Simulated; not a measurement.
**Nudged elastic band run: Cl3GeH4Si**

Input file:

```yaml
crystal:
  periodic: [false, false, false]
  atoms:
    - { symbol: Ge, position_ang: [0.000546, 3.0e-06, -0.990804] }
    - { symbol: H, position_ang: [0.000321, 5.0e-06, 0.521194] }
    - { symbol: Cl, position_ang: [2.003098, 0.000221, -1.735629] }
    - { symbol: Cl, position_ang: [-1.000744, 1.734054, -1.736099] }
    - { symbol: Cl, position_ang: [-1.000365, -1.73427, -1.736093] }
    - { symbol: Si, position_ang: [-0.00015, -5.0e-06, 4.903868] }
    - { symbol: H, position_ang: [-0.762727, -1.187097, 5.352653] }
    - { symbol: H, position_ang: [1.409214, -0.066879, 5.352576] }
    - { symbol: H, position_ang: [-0.646893, 1.253968, 5.352634] }
magnetization:
  spin_polarized: true
  initial_magnetization: 1
basis:
  gaussian: { orbitals: def2-SVP }
hamiltonian:
  xc: hf
neb:
  order_check: false
  images: 5
  f_tol: 0.5
  max_iterations: 60
  final_atoms:
    - { symbol: Ge, position_ang: [0.00083986, 1.89e-06, -1.06639401] }
    - { symbol: H, position_ang: [-0.00046783, -4.07e-06, 2.88051501] }
    - { symbol: Cl, position_ang: [2.01965287, 0.00037563, -1.81582121] }
    - { symbol: Cl, position_ang: [-1.00895226, 1.74819479, -1.81565348] }
    - { symbol: Cl, position_ang: [-1.00830598, -1.74856421, -1.81565333] }
    - { symbol: Si, position_ang: [-0.00018804, -1.42e-06, 4.36398001] }
    - { symbol: H, position_ang: [-0.75593805, -1.17619449, 4.85125678] }
    - { symbol: H, position_ang: [1.39644214, -0.06648624, 4.85084025] }
    - { symbol: H, position_ang: [-0.6407827, 1.24267811, 4.85122998] }
  initial_path:
    images:
      - { positions_ang: [[0.000546, 3.0e-06, -0.990804], [0.000321, 5.0e-06, 0.521194], [2.003098, 0.000221, -1.735629], [-1.000744, 1.734054, -1.736099], [-1.000365, -1.73427, -1.736093], [-0.00015, -5.0e-06, 4.903868], [-0.762727, -1.187097, 5.352653], [1.409214, -0.066879, 5.352576], [-0.646893, 1.253968, 5.352634]] }
      - { positions_ang: [[0.00036368, 2.13e-06, -0.660536], [0.00021402, 3.33e-06, 0.94746267], [2.03323155, 0.00015042, -1.40351972], [-1.01569897, 1.75986806, -1.40383234], [-1.01544127, -1.7600146, -1.40382861], [-9.965e-05, -3.47e-06, 4.455912], [-0.75634929, -1.17743254, 4.91756872], [1.39770986, -0.0662176, 4.91751707], [-0.64162993, 1.24364428, 4.91755621]] }
      - { positions_ang: [[0.00018137, 1.25e-06, -0.330268], [0.00010704, 1.65e-06, 1.37373133], [2.06336509, 7.984e-05, -1.07141044], [-1.03065394, 1.78568213, -1.07156567], [-1.03051754, -1.78575921, -1.07156421], [-4.931e-05, -1.94e-06, 4.007956], [-0.74997158, -1.16776808, 4.48248444], [1.38620572, -0.0655562, 4.48245815], [-0.63636686, 1.23332056, 4.48247842]] }
      - { positions_ang: [[-9.5e-07, 3.8e-07, 0.0], [6.0e-08, -2.0e-08, 1.8], [2.09349864, 9.26e-06, -0.73930117], [-1.04560891, 1.81149619, -0.73929901], [-1.04559381, -1.81150381, -0.73929982], [1.04e-06, -4.2e-07, 3.56], [-0.74359387, -1.15810362, 4.04740016], [1.37470158, -0.0648948, 4.04739922], [-0.63110378, 1.22299685, 4.04740063]] }
      - { positions_ang: [[0.00027932, 8.8e-07, -0.35546467], [-0.0001559, -1.37e-06, 2.16017167], [2.06888338, 0.00013138, -1.09814118], [-1.03339002, 1.79039572, -1.09808384], [-1.03316454, -1.79052394, -1.09808432], [-6.199e-05, -7.5e-07, 3.82799334], [-0.7477086, -1.16413391, 4.31535236], [1.38194843, -0.06542528, 4.3152129], [-0.63433009, 1.22955727, 4.31534374]] }
      - { positions_ang: [[0.00055959, 1.39e-06, -0.71092934], [-0.00031187, -2.72e-06, 2.52034334], [2.04426813, 0.00025351, -1.45698119], [-1.02117114, 1.76929526, -1.45686866], [-1.02073526, -1.76954407, -1.45686883], [-0.00012502, -1.09e-06, 4.09598667], [-0.75182332, -1.1701642, 4.58330457], [1.38919529, -0.06595576, 4.58302657], [-0.6375564, 1.23611769, 4.58328686]] }
      - { positions_ang: [[0.00083986, 1.89e-06, -1.06639401], [-0.00046783, -4.07e-06, 2.88051501], [2.01965287, 0.00037563, -1.81582121], [-1.00895226, 1.74819479, -1.81565348], [-1.00830598, -1.74856421, -1.81565333], [-0.00018804, -1.42e-06, 4.36398001], [-0.75593805, -1.17619449, 4.85125678], [1.39644214, -0.06648624, 4.85084025], [-0.6407827, 1.24267811, 4.85122998]] }
```

Run as:

```bash
$ dft run input.yaml --threads 4 --pin off --max-ram 5120MiB --backend cpu --events-out ev --progress --plain --runs-dir out
```

Output, in part (warnings, iteration lines, the closing report on the highest movable image, with atoms numbered from 0):

```
NEB end point (image 0): max|allowed force component| = 4.478e-3 eV/Å (the criterion of neb.relax_end_points is 1.000e-1)
NEB end point (image 6): max|allowed force component| = 8.041e-4 eV/Å (the criterion of neb.relax_end_points is 1.000e-1)
NEB iter   1: max|band force component| = 2.419e0 eV/Å  barrier→ = 0.6829 eV  barrier← = 0.9993 eV  Δτ_max = 0.2000 Å  (300 SCF iters)
NEB iter   2: max|band force component| = 1.015e0 eV/Å  barrier→ = 0.7241 eV  barrier← = 1.0406 eV  Δτ_max = 0.2000 Å  (185 SCF iters)
NEB iter   3: max|band force component| = 1.538e0 eV/Å  barrier→ = 0.7592 eV  barrier← = 1.0757 eV  Δτ_max = 0.1003 Å  (193 SCF iters)
NEB iter   4: max|band force component| = 8.457e-1 eV/Å  barrier→ = 0.4734 eV  barrier← = 0.7899 eV  Δτ_max = 0.1273 Å  (178 SCF iters)
NEB iter   5: max|band force component| = 1.140e0 eV/Å  barrier→ = 0.4193 eV  barrier← = 0.7357 eV  Δτ_max = 0.0623 Å  (166 SCF iters)
NEB iter   6: max|band force component| = 5.395e-1 eV/Å  barrier→ = 0.3155 eV  barrier← = 0.6319 eV  CI = image 3  Δτ_max = 0.0840 Å  (168 SCF iters)
NEB iter   7: max|band force component| = 4.955e-1 eV/Å  barrier→ = 0.4235 eV  barrier← = 0.7399 eV  CI = image 3  Δτ_max = 0.0000 Å  (377 SCF iters)
Total energy: -101890.36616762 eV, -3744.4018928895 hartree
Atom 0 at     0.000437     0.000000    -0.072759 Å, force     0.000459     0.000001     0.184518 eV/Å
Atom 1 at     0.000370     0.000002     1.499658 Å, force    -0.000212    -0.000000    -0.856106 eV/Å
Atom 2 at     2.025725     0.000245    -0.800696 Å, force    -0.210462     0.000109    -0.004754 eV/Å
Atom 3 at    -1.012335     1.753657    -0.801134 Å, force     0.105040    -0.181766    -0.004597 eV/Å
Atom 4 at    -1.011910    -1.753903    -0.801131 Å, force     0.105229     0.181656    -0.004598 eV/Å
Atom 5 at     0.000051     0.000001     3.735059 Å, force     0.000326    -0.000018     0.617507 eV/Å
Atom 6 at    -0.762914    -1.187582     4.174948 Å, force    -0.020698    -0.031655     0.022702 eV/Å
Atom 7 at     1.409889    -0.066913     4.175376 Å, force     0.037596    -0.001987     0.022624 eV/Å
Atom 8 at    -0.647012     1.254492     4.174979 Å, force    -0.017278     0.033660     0.022705 eV/Å
Dipole moment:    -0.000086     0.000000     0.413484 e Å
```

The forces met the threshold. The threshold of 0.5 eV/Å is loose, so the images may lie well off the minimum-energy path. The order of the point at the top wasn't checked.

Final band (atoms are numbered from 1 in the order of the input):

| image | path coordinate (Å) | energy (kcal/mol) | Ge1–H2 (Å) | H2–Si6 (Å) |
| --- | --- | --- | --- | --- |
| 0 | 0.00 | 0.0 | 1.51 | 4.38 |
| 1 | 1.05 | 0.2 | 1.51 | 3.68 |
| 2 | 2.10 | 1.7 | 1.51 | 3.00 |
| 3 | 3.16 | 9.8 | 1.57 | 2.24 |
| 4 | 4.14 | -4.1 | 2.65 | 1.49 |
| 5 | 5.13 | -6.9 | 3.29 | 1.48 |
| 6 | 6.11 | -7.3 | 3.95 | 1.48 |

The run took 4.9 min on 4 threads of AMD EPYC 7571, on a shared host, peak memory 0.53 GiB.
